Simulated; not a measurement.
Results of a calculation; reference values are marked as such.
Species: Ti IV. Configuration: [Ar] 3d1 (the NIST ground configuration). Level of theory: Dirac Kohn-Sham, OLYP, spin-unpolarised, spherical densities, finite nucleus; open shells are shared between the two j in proportion to 2j + 1; Fermi nuclear charge, rms radius 3.5921 fm (a radial shooting solver on a logarithmic mesh with Libxc functionals).

Normalised radial functions P(r) = r R(r) (large component), r in bohr:

```
   r/bohr * 3d5/2 (the largest magnitude, 0.873, reaches the edge; | marks zero)
 0.005348 *
 0.006029 *
 0.006798 *
 0.007665 *
 0.008642 *
 0.009744 *
  0.01099 *
  0.01249 *
  0.01408 *
  0.01587 *
   0.0179 *
  0.02018 *
  0.02275 *
  0.02565 *
  0.02892 *
  0.03261 *
  0.03706 *
  0.04179 *
  0.04712 *
  0.05312 *
   0.0599 |*
  0.06753 |*
  0.07614 |*
  0.08585 | *
   0.0968 | *
     0.11 |  *
    0.124 |   *
   0.1399 |    *
   0.1577 |     *
   0.1778 |       *
   0.2005 |         *
    0.226 |            *
   0.2548 |               *
   0.2873 |                   *
   0.3266 |                       *
   0.3682 |                           *
   0.4151 |                                *
   0.4681 |                                     *
   0.5278 |                                         *
    0.595 |                                              *
   0.6709 |                                                 *
   0.7564 |                                                    *
   0.8529 |                                                      *
   0.9694 |                                                      *
    1.093 |                                                     *
    1.232 |                                                  *
    1.389 |                                              *
    1.567 |                                         *
    1.766 |                                   *
    1.991 |                             *
    2.245 |                       *
    2.532 |                  *
    2.877 |             *
    3.244 |        *
    3.658 |     *
    4.124 |  *
     4.65 | *
```

3d5/2: eigenvalue -34.783 eV, 0 radial nodes, <r> = 1.27 bohr, 90 % of the charge inside 2.11 bohr.

Time and hardware: the run behind this took 0.08 s of wall time on one thread (processor not recorded).
